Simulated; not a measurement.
Results of a calculation; reference values are marked as such.
All-electron atom: neutral moscovium in [Rn] 5f14 6d10 7s1 7p4 (a chosen configuration; the ground configuration is not known).

Code: a radial shooting solver on a logarithmic mesh with Libxc functionals. Model: Dirac Kohn-Sham, AM05, spin-unpolarised, spherical densities, point nucleus; open shells fill j = l - 1/2 first.

Energy parts (hartree):
total: -51199.0204
kinetic: 78254.8276
electron-nucleus: -146720.6863
Hartree: 17990.9748
exchange-correlation: -724.1365

Orbitals (lengths in bohr, moments of r in powers of bohr; <r^-3> diverges for s and p1/2; r(max) is where P^2 peaks):
orbital  occ.  eigenvalue (hartree)       <r^4>  <r^-3>    r(max)
1s1/2       2             -7645.983   5.057e-08       -  0.004775
2s1/2       2             -1576.178   5.944e-06       -   0.03247
2p1/2       2             -1526.324   3.096e-06       -   0.02080
2p3/2       4             -1058.011  0.00001040   82130   0.03351
3s1/2       2             -424.6849   0.0002179       -   0.09434
3p1/2       2             -403.0226   0.0001767       -   0.08583
3p3/2       4             -289.0989   0.0004223   22620    0.1104
3d3/2       4             -259.8175   0.0002522    4109   0.08317
3d5/2       6             -241.2526   0.0003117    2665   0.08902
4s1/2       2             -123.0692    0.004096       -    0.2095
4p1/2       2             -112.9300    0.003965       -    0.2044
4p3/2       4             -80.16399    0.008349    6713    0.2491
4d3/2       4             -65.84077    0.007817    1200    0.2350
4d5/2       6             -60.77207    0.009281   748.2    0.2461
4f5/2       6             -42.00112    0.007419   205.5    0.2002
4f7/2       8             -40.49613    0.008033   185.0    0.2049
5s1/2       2             -32.98728     0.05809       -    0.4161
5p1/2       2             -28.50295     0.06349       -    0.4202
5p3/2       4             -18.90246      0.1320    1960    0.5033
5d3/2       4             -12.80285      0.1699   319.6    0.5177
5d5/2       6             -11.48734      0.2031   194.8    0.5403
5f5/2       6              -4.22568      0.3899   41.14    0.5732
5f7/2       8              -3.93402      0.4292   36.39    0.5851
6s1/2       2              -6.54805      0.9388       -    0.8152
6p1/2       2              -4.89587       1.228       -    0.8537
6p3/2       4              -2.75301       2.995   410.6     1.045
6d3/2       4              -0.91896       8.333   46.32     1.217
6d5/2       6              -0.73558       11.26   26.44     1.288
7s1/2       1              -0.70118       32.41       -     1.796
7p1/2       2              -0.33078       77.66       -     2.067
7p3/2       2              -0.12702       366.4   31.07     2.842

The highest occupied level is 7p3/2 at -3.456 eV. Summed over all electrons, <r^2> = 96.97 bohr^2, which gives a Langevin (diamagnetic) susceptibility term of -76.8 x 10^-6 cm^3/mol.

The run behind this needed 0.26 s of wall time on one thread of Arm Neoverse V2. The host was shared, so the time is rough.
